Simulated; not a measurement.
Polarisabilities and homonuclear dispersion coefficients (atomic units). Level of theory: scalar-relativistic Kohn-Sham, LDA (Slater exchange, VWN5 correlation), spin-polarised, spherical densities, finite nucleus; open shells are filled with parallel spins first (spin-orbit coupling, left out, can overturn this in heavy ions); Fermi nuclear charge, rms radius of each element as measured or else 0.836 A^(1/3) + 0.57 fm (a radial shooting solver on a logarithmic mesh with Libxc functionals). Response by self-consistent Sternheimer equations with the Hartree and adiabatic LDA kernel, the relativistic mass of each level held fixed and spin-orbit coupling left out. For heavy and open-shell atoms this level of theory can miss by tens of per cent. "Uncoupled" leaves out the induced potential. Quadrupole and octupole values are given only where no p, d or f shell is open.

species,configuration,alpha1 (bohr^3),"alpha1, uncoupled",alpha2 (bohr^5),alpha3 (bohr^7),C6,C8,recommended alpha1
Ba+,[Xe] 6s1,110.4,146.3,6269,31470,1148,128400,-
Bh2+,[Rn] 5f14 6d4 7s1,19.39,32.69,-,-,167.6,-,-
Am+,[Rn] 5f7 7s1,56.28,104.4,-,-,-,-,-
Md,[Rn] 5f13 7s2,105.2,184.1,-,-,1417,-,109 +/- 20
Es3+,[Rn] 5f10,7.254,15.93,-,-,51.42,-,-
Ga2+,[Ar] 3d10 4s1,8.888,12.21,23.51,138.0,27.38,450.7,-

Recommended values: Schwerdtfeger and Nagle, table of static dipole polarisabilities (2023 update), measured or computed.

Timing: 6 timed runs behind this took 0.66 to 2.3 s of wall time each (median 2.1 s), on one thread (processor not recorded).
